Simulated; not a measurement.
SnH2Me(nBu) (C₅H₁₄Sn), 20 atoms. Hardware: 4 threads of Arm Neoverse V2 on a shared host.

In the def2 sets Sn takes a core potential; there is no spin–orbit coupling. Correlated methods freeze 9 core orbitals; core or outer-core shells of Sn are correlated, in sets that lack core-valence functions.

Problem. How many basis functions does each of these runs have, and roughly what does it cost? PBE0-D4/def2-TZVP, charge 0 singlet, energy, from earlier orbitals; r2SCAN-D4/def2-TZVP, charge 0 singlet, energy, from earlier orbitals; B3LYP-D4/def2-TZVP, charge 0 singlet, energy, from earlier orbitals; r2SCAN-D4/def2-SVP, charge 0 singlet, relaxation, 5 steps; BHLYP-D4/def2-TZVP, charge 0 singlet, energy, from earlier orbitals; PBE-D4/def2-SVP, charge 0 singlet, energy, from earlier orbitals; HF/STO-3G, charge 0 singlet, energy; PBE0-D4/def2-SVP, charge 0 singlet, energy, from earlier orbitals; LDA (SPW92)/def2-TZVP, charge 0 singlet, energy, from earlier orbitals; RPA@PBE/def2-TZVP, charge 0 singlet, energy, from earlier orbitals; MP2/def2-TZVP, charge 0 singlet, energy, from earlier orbitals; PBE-D4/def2-TZVP, charge 0 singlet, energy and forces, from earlier orbitals.

Solution. Other jobs shared the machine, so times can vary by a factor of up to 3. A dash marks memory too small to be measured apart from the calling script's.

```csv
run,functions,fitting or Cholesky vectors,wall time,peak host memory (GiB)
"HF/STO-3G, charge 0 singlet, energy",66,913,0.4 s,–
"PBE-D4/def2-SVP, charge 0 singlet, energy, from earlier orbitals",166,1893,1.9 s,–
"LDA (SPW92)/def2-TZVP, charge 0 singlet, energy, from earlier orbitals",289,1904,2 s,–
"PBE0-D4/def2-SVP, charge 0 singlet, energy, from earlier orbitals",166,1956,2.6 s,–
"PBE-D4/def2-TZVP, charge 0 singlet, energy and forces, from earlier orbitals",289,1904,4.1 s,–
"B3LYP-D4/def2-TZVP, charge 0 singlet, energy, from earlier orbitals",289,1948,5.5 s,0.97
"BHLYP-D4/def2-TZVP, charge 0 singlet, energy, from earlier orbitals",289,2205,5.5 s,1
"MP2/def2-TZVP, charge 0 singlet, energy, from earlier orbitals",289,2162,6 s,0.94
"PBE0-D4/def2-TZVP, charge 0 singlet, energy, from earlier orbitals",289,1977,6.5 s,0.98
"r2SCAN-D4/def2-TZVP, charge 0 singlet, energy, from earlier orbitals",289,1904,7 s,–
"RPA@PBE/def2-TZVP, charge 0 singlet, energy, from earlier orbitals",289,2162,12 s,1
"r2SCAN-D4/def2-SVP, charge 0 singlet, relaxation, 5 steps",166,1893,12 s,–
```
